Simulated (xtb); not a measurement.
xtb input:

```bash
xtb mol.xyz --gfn 2 --ohess tight --chrg 0 --uhf 2
```
mol.xyz:
```
7

Si    -0.81543403     0.10088999    -0.04164432
P      1.35972158    -0.08721831    -0.60312832
H     -1.52553775    -0.85771385    -0.84775842
H     -1.25796605     1.44299172    -0.38856404
H     -1.11794794    -0.15111539     1.35022427
H      1.52949089    -1.24811490     0.06463074
H      1.78436595     0.67337960     0.43869028
```

### Question
Predict the final energy.

### Answer
-6.66827 Eh (GFN2-xTB). The run is for the triplet (`--uhf 2`), not the closed-shell singlet ground state of silylphosphine, H₃Si–PH₂. The Si–P bond breaks during the optimisation, so this is the energy of a loosely bound SiH₃···PH₂ radical pair.
